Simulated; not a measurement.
Reactions of `[BH2][InH][F]`.

Program: an electronic-structure code. Geometries: PBE0-D4/def2-TZVP. ΔE: electronic, gas phase. CCSD(T)/CBS adds triple-zeta CCSD(T) − MP2 to the extrapolated MP2 energy (def2 sets, frozen cores). This one scheme is used for every species. Functionals use def2-TZVPP. Elements past krypton have def2 core potentials. For Ga, Ge, In outer-core shells are correlated without core-valence functions, which leaves a few kJ/mol of doubt a bond. Scalar relativity is left out up to krypton. One conformer a species, not always the lowest.

| reaction | PBE0-D4 (kJ/mol) |
| --- | --- |
| `[BH2][InH][F]` + `O[SiH](O)[SiH3]` → `BO[SiH](O)[SiH3]` + `[F][InH2]` | -144 |
| `[BH2][InH][F]` + `C[CH](F)[ZnH]` → `B[CH](C)[ZnH]` + `[F][InH][F]` | -212 |
| `[BH2][InH][F]` + `FC(F)[O][ZnH]` → `[BH2][InH][O][ZnH]` + `FC(F)F` | 70 |
| `[BH2][InH][F]` + `CC[SiH2]C` → `BC[SiH2]CC` + `[F][InH2]` | -33 |
| `[BH2][InH][F]` + `[SH][GeH3]` → `B[S][GeH3]` + `[F][InH2]` | -109 |
| `[BH2][InH][F]` + `C[S][AlH][CH2]F` → `F[CH2][InH][F]` + `[BH2][AlH][S]C` | 33 |
| `[BH2][InH][F]` + `CSC=N` → `BN=CSC` + `[F][InH2]` | -136 |
| `[BH2][InH][F]` + `OCCO` → `BOCCO` + `[F][InH2]` | -146 |
| `[BH2][InH][F]` + `FC([SiH3])S` → `BSC(F)[SiH3]` + `[F][InH2]` | -107 |
| `[BH2][InH][F]` + `CC(C)[O][GaH][OH]` → `CC(C)[O][InH][F]` + `[BH2][GaH][OH]` | 48 |

Q: Give the CCSD(T)/CBS values in the same order. (An estimate is asked.)

A: Computed: -143, -219, 63, -28, -103, 35, -122, -147, -101, 42 kJ/mol.

Largest T1 diagnostic: 0.018, for `[BH2][InH][O][ZnH]`.

Wall-clock times of runs on species here (4 to 16 atoms): PBE0-D4/def2-TZVPP single point (26 runs), 0.65 to 13 s each on 2 to 4 threads, plus one NVIDIA H100 GPU for 2 of the runs; PBE0-D4/def2-TZVP vibrational analysis (16 runs), 11 s to 3.2 min each on 2 to 4 threads, plus one NVIDIA H100 GPU for 2 of the runs. They ran on various AMD EPYC, Arm Neoverse and Intel Xeon processors (where recorded). Some hosts and some GPUs were shared with other jobs. The program was a development build.
